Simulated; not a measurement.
The numbers below are computed, except where a source is named.
All-electron atom: Lr3+ in [Rn] 5f14.

Level of theory: scalar-relativistic Kohn-Sham, TASK exchange with Perdew-Wang LDA correlation, spin-unpolarised, spherical densities, finite nucleus; meta-GGA in the generalised Kohn-Sham scheme; Fermi nuclear charge, rms radius 5.95 fm (estimated from 0.836 A^(1/3) + 0.57 fm) (a radial shooting solver on a logarithmic mesh with Libxc functionals).

Energy parts (hartree):
total: -37493.0476
kinetic: 46611.3902
electron-nucleus: -97156.5910
Hartree: 13629.2576
exchange-correlation: -577.1044

Orbitals (lengths in bohr, moments of r in powers of bohr; <r^-3> diverges for s and p1/2):
orbital  occ.  eigenvalue (hartree)  <r^-3>       <r^4>
1s          2             -5657.799       -   1.046e-07
2s          2             -1109.660       -  0.00001347
2p          6             -879.1391   78100  0.00001407
3s          2             -291.3209       -   0.0004746
3p          6             -228.7888   19860   0.0006280
3d         10             -183.6841    1954   0.0004951
4s          2             -79.93892       -    0.009096
4p          6             -59.54982    5557     0.01355
4d         10             -42.29083   509.5     0.01657
4f         14             -25.15490   117.9     0.01628
5s          2             -19.54654       -      0.1452
5p          6             -12.93332    1468      0.2524
5d         10              -6.90016   114.1      0.4793
6s          2              -3.68474       -       3.447
6p          6              -2.10710   235.4       8.586
5f         14              -1.38146   15.09       2.594

The highest occupied level is 5f at -37.591 eV. For comparison, the ionisation energy in NIST's Atomic Spectra Database is 43.6 eV (semi-empirical). In exact Kohn-Sham theory the highest level is minus the ionisation energy, but local and semilocal functionals leave it too shallow, through self-interaction and a potential that decays too fast; potentials with the right tail come closer. Summed over all electrons, <r^2> = 45.89 bohr^2, which gives a Langevin (diamagnetic) susceptibility term of -36.3 x 10^-6 cm^3/mol. The electron density at the nucleus is 1.794e+07 e/bohr^3 (large components only). The density falls to 0.001 e/bohr^3 at r = 3.15 bohr.

Beside tabulated values, note that scalar-relativistic runs lack spin-orbit coupling.

Empty levels of this run are not shown, since the potential may be unsettled where no density lies.

Time and hardware: the run behind this took 0.22 s (wall time) on one thread (processor not recorded).
